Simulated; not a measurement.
The gradient vanishes at this geometry of Cl3H3Si3.

```xyz
9

Si     2.0842     0.1966    -0.2169
Cl     3.8132     1.0926     0.3376
Cl     2.3846    -1.1948    -1.6665
Si     0.1336     0.5785     0.5530
Cl    -0.0281     2.0082     2.0133
Si    -1.7866    -0.5094    -0.1556
H     -1.6845    -1.9689     0.0938
H     -2.8961     0.0696     0.6433
H     -2.0203    -0.2724    -1.6020
```
Charge 0, spin multiplicity 1.

Task: A frequency calculation with PBE0/def2-TZVP, restricted as run follows. What does it show?

Result: Saddle of order 2, 153i, 99i cm⁻¹. Modes (cm⁻¹): 153i, 99i, 47, 62, 103, 126, 161, 172, 318, 469, 511, 530 (the lowest ones). The lowest imaginary mode moves mainly H9, H7, Si4, Si1, H8. Stepping along it and relaxing lowers the energy by 7.07 kcal/mol: the bonds are kept (that point against this one: Si–Si 2.25/2.35 against 2.13/2.32 Å; sorted bond angles differing by up to 22°; Cl–Si–Si–Si torsions 67/153° against 0/180°), and the point group is then C1 (minimum). Another start of this set ends 12.1 kcal/mol lower than the final point (Cl[Si@@H]1[SiH2][Si]1(Cl)Cl; C1).
